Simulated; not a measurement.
`C[CH2][InH2]` + `N=C=O` → `O=C=[N][InH2]` + `CC`  (ligand exchange at the In–C bond)

Program: an electronic-structure code. Geometries: PBE0-D4/def2-TZVP. ΔE: electronic, gas phase. CCSD(T)/CBS is the MP2 limit (def2-TZVPP, def2-QZVPP) plus CCSD(T) − MP2 in def2-TZVPP, frozen cores. This one scheme is used for every species. def2 core potentials past Kr. For In outer-core shells are correlated without core-valence functions, which leaves a few kJ/mol of doubt a bond. One conformer a species, not always the lowest.

| level | ΔE (eV) |
| --- | --- |
| CCSD(T)/def2-SVP | -1.27 |
| MP2/def2-QZVPP | -1.22 |

Question: What does CCSD(T)/CBS give? (Best estimate.)

Answer: The calculation gave: -1.21 eV. The listed levels differ from it by -0.06, -0.01 eV.

Largest T1 diagnostic among the species: 0.018.

In def2-TZVPP, CCSD(T) changes the Hartree–Fock value by +0.27 eV (the triples alone add +0.03 eV) and MP2 changes it by +0.26 eV. Leaving LDA and LC-ωPBE aside and taking each functional with its dispersion term where it has one, the values, not all of them listed here, spread over 0.20 eV, from BHLYP-D4 to PBE-D4. LDA lies +0.08 eV from PBE without D4. From PBE to PBE0 (25 % exact exchange), in def2-TZVPP and without D4, ΔE moves by −0.06 eV.

CCSD(T)/CBS has its own doubt, a few kJ/mol and more with outer-core shells, so smaller differences from it don't rank the levels.

Wall-clock times of runs on species here (4 to 10 atoms): CCSD(T)/def2-SVP single point (4 runs), 0.5 to 3.4 s each on 2 to 4 threads; CCSD(T)/def2-QZVPP single point (2 runs), 28 s to 4.8 min each on 2 threads. The processor was Intel Xeon 6975P-C (where recorded). Some hosts were shared, so the times are rough. The program was a development build.
